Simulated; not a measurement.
Reactions of C₂H₆FMgN, SMILES `C[N](C)[Mg][F]`.

Calculated with an electronic-structure code (gas phase, PBE0-D4/def2-TZVP geometries, no zero-point term in ΔE). CBS: MP2 limit from def2 TZ/QZ plus the TZ coupled-cluster correction, frozen cores. This one scheme is used for every species. DFT in def2-TZVPP. Elements past krypton have def2 core potentials. For Br, Ga, Ge, In, Mg, Nb outer-core shells are correlated without core-valence functions, which leaves a few kJ/mol of doubt a bond. Scalar relativity is left out up to krypton. Each species was taken in one conformer, which may not be the lowest.

```tsv
reaction	CCSD(T)/CBS(def2) (kcal/mol)
`C[N](C)[Mg][F]` + `C[NH][InH][CH3]` → `[CH3][Mg][N](C)C` + `C[NH][InH][F]`	23.6
`C[N](C)[Mg][F]` + `[Cl][GeH3]` → `[F][Mg][Cl]` + `C[N](C)[GeH3]`	-20.2
`C[N](C)[Mg][F]` + H₂O → `[OH][Mg][F]` + `CNC`	?
`C[N](C)[Mg][F]` + H₂ → `[F][MgH]` + `CNC`	5.6
`C[N](C)[Mg][F]` + `[NH2][In]([SH])[O][SiH3]` → `C[N](C)[Mg][NH2]` + `[F][In]([SH])[O][SiH3]`	?
`C[N](C)[Mg][F]` + `SCc1ccccc1` → `C[N](C)[Mg][SH]` + `FCc1ccccc1`	19.9
`C[N](C)[Mg][F]` + `[OH][Ga]([Cl])[O][SiH3]` → `[F][Mg][O][SiH3]` + `C[N](C)[Ga]([OH])[Cl]`	-21.9
`C[N](C)[Mg][F]` + `C=CO[SiH2]C` → `C[N](C)[MgH]` + `C=C(F)O[SiH2]C`	56.3
`C[N](C)[Mg][F]` + `[CH3][In]([SH])[Br]` → `[F][Mg][SH]` + `C[N](C)[In]([CH3])[Br]`	-2.8
`C[N](C)[Mg][F]` + `[CH3][Nb](=[O])([OH])[OH]` → `C[N](C)[Mg][OH]` + `[CH3][Nb](=[O])([OH])[F]`	?
```

Task: Fill in the missing values. (An estimate is asked.)

Result: the program gave: `C[N](C)[Mg][F]` + H₂O → `[OH][Mg][F]` + `CNC`: -17.3 kcal/mol; `C[N](C)[Mg][F]` + `[NH2][In]([SH])[O][SiH3]` → `C[N](C)[Mg][NH2]` + `[F][In]([SH])[O][SiH3]`: +19.5 kcal/mol; `C[N](C)[Mg][F]` + `[CH3][Nb](=[O])([OH])[OH]` → `C[N](C)[Mg][OH]` + `[CH3][Nb](=[O])([OH])[F]`: +6.5 kcal/mol.

Largest T1 diagnostic: 0.022, for `[CH3][Nb](=[O])([OH])[OH]`.

Wall times of runs on species here (2 to 16 atoms): PBE0-D4/def2-TZVPP single point (30 runs), 0.05 to 23 s each on 2 to 4 threads, plus one NVIDIA H100 GPU for 5 of the runs; PBE0-D4/def2-TZVP vibrational analysis (24 runs), 0.15 s to 11 min each on 2 to 4 threads, plus one NVIDIA H100 GPU for one of the runs. They ran on various AMD EPYC, Arm Neoverse and Intel Xeon processors (where recorded). Some hosts and some GPUs were shared, and the program was a development build.
